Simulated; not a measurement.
Numerical settings for the actinium ion Ac2+, [Rn] 7s1. All-electron calculation, Dirac Kohn-Sham, PBEsol, spin-unpolarised, spherical densities, finite nucleus; Fermi nuclear charge, rms radius 5.6697 fm. Program: a radial shooting solver on a logarithmic mesh with Libxc functionals. The defaults (mesh step 0.008 in ln r, mesh end at 40 bohr or more with all orbitals vanishing there, Anderson mixing 0.5 over 9 steps, residual threshold near 1e-9 with the energy settled to 1e-9 hartree or 1e-11 of itself, here a cap of 62 iterations) give E = -25766.361 hartree and 7s1/2 at -14.642 eV in 15 iterations. Run on one thread of a shared host, so times are rough (Arm Neoverse V1): 0.19 s of CPU time, 0.19 s wall, 15 iterations on 2338 mesh points. Changes against that run (0 stands for a change within the tolerance of the run):

[
 {"setting": "mesh step in ln r 0.012", "iterations": "15", "converged": "yes", "E (mhartree)": "0", "e(7s1/2) (meV)": "0", "CPU (s)": "0.14"},
 {"setting": "mesh step in ln r 0.005", "iterations": "15", "converged": "yes", "E (mhartree)": "0", "e(7s1/2) (meV)": "0", "CPU (s)": "0.3"},
 {"setting": "mesh step in ln r 0.003", "iterations": "15", "converged": "yes", "E (mhartree)": "0", "e(7s1/2) (meV)": "0", "CPU (s)": "0.49"},
 {"setting": "mesh end (bohr) 5", "iterations": "14", "converged": "yes", "E (mhartree)": "+130", "e(7s1/2) (meV)": "+4e+03", "CPU (s)": "0.17"},
 {"setting": "mesh end (bohr) 3", "iterations": "13", "converged": "level above zero", "E (mhartree)": "+2.99e+03", "e(7s1/2) (meV)": "+5.2e+04", "CPU (s)": "0.14"},
 {"setting": "residual threshold 1e-16", "iterations": "62", "converged": "no", "E (mhartree)": "0", "e(7s1/2) (meV)": "0", "CPU (s)": "0.4"},
 {"setting": "residual threshold 1e-13", "iterations": "22", "converged": "yes", "E (mhartree)": "0", "e(7s1/2) (meV)": "0", "CPU (s)": "0.24"},
 {"setting": "mixing 2.5", "iterations": "16", "converged": "yes", "E (mhartree)": "0", "e(7s1/2) (meV)": "0", "CPU (s)": "0.21"},
 {"setting": "linear mixing, mixing 0.5", "iterations": "30", "converged": "yes", "E (mhartree)": "0", "e(7s1/2) (meV)": "0", "CPU (s)": "0.3"},
 {"setting": "linear mixing, mixing 0.8", "iterations": "41", "converged": "yes", "E (mhartree)": "0", "e(7s1/2) (meV)": "0", "CPU (s)": "0.44"},
 {"setting": "mixing history 20", "iterations": "19", "converged": "yes", "E (mhartree)": "0", "e(7s1/2) (meV)": "0", "CPU (s)": "0.22"},
 {"setting": "iteration cap 5", "iterations": "5", "converged": "no", "E (mhartree)": "+0.321", "e(7s1/2) (meV)": "-41.3", "CPU (s)": "0.08"}
]

Settled on a wrong energy, with an occupied level pushed above zero by the early mesh end: mesh end (bohr) 3 (+2.99 hartree). Apart from these: settings that end as converged yet miss the energy by more than 1 mhartree: mesh end (bohr) 5 (+0.13 hartree). A mesh that ends early acts as a hard wall.
